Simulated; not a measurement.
Cl III, configuration [Ne] 3s1 3p3 4s1 (not the ground configuration). Calculated with a radial shooting solver on a logarithmic mesh with Libxc functionals: Dirac Kohn-Sham, XLYP, spin-unpolarised, spherical densities, finite nucleus; open shells fill j = l - 1/2 first; Fermi nuclear charge, rms radius 3.3654 fm.

Unscreened Slater integrals over Kohn-Sham orbitals (hartree). Large and small components are both included. Empty in this configuration: 3d3/2.

integral,value
"F0(4s1/2,4s1/2)",0.25498
"F0(4s1/2,3p3/2)",0.31880
"G1(4s1/2,3p3/2)",0.029605
"F0(4s1/2,3p1/2)",0.31897
"G1(4s1/2,3p1/2)",0.029482
"F0(4s1/2,3s1/2)",0.32281
"G0(4s1/2,3s1/2)",0.020536
"F0(4s1/2,3d3/2)",0.30710
"G2(4s1/2,3d3/2)",0.053779
"F0(3p3/2,3p3/2)",0.58814
"F2(3p3/2,3p3/2)",0.29852
"F0(3p3/2,3p1/2)",0.58923
"G2(3p3/2,3p1/2)",0.29900
"F0(3p3/2,3s1/2)",0.61365
"G1(3p3/2,3s1/2)",0.40929
"F0(3p3/2,3d3/2)",0.52295
"F2(3p3/2,3d3/2)",0.25334
"G1(3p3/2,3d3/2)",0.31778
"G3(3p3/2,3d3/2)",0.19240
"F0(3p1/2,3p1/2)",0.59033
"F0(3p1/2,3s1/2)",0.61490
"G1(3p1/2,3s1/2)",0.41035
"F0(3p1/2,3d3/2)",0.52375
"G1(3p1/2,3d3/2)",0.31812
"F0(3s1/2,3s1/2)",0.64303
"F0(3s1/2,3d3/2)",0.54200
"G2(3s1/2,3d3/2)",0.24019
"F0(3d3/2,3d3/2)",0.47501
"F2(3d3/2,3d3/2)",0.22940

Cost: the run behind this took 0.13 s of wall time on one thread of Arm Neoverse N1. The host was shared with other jobs.
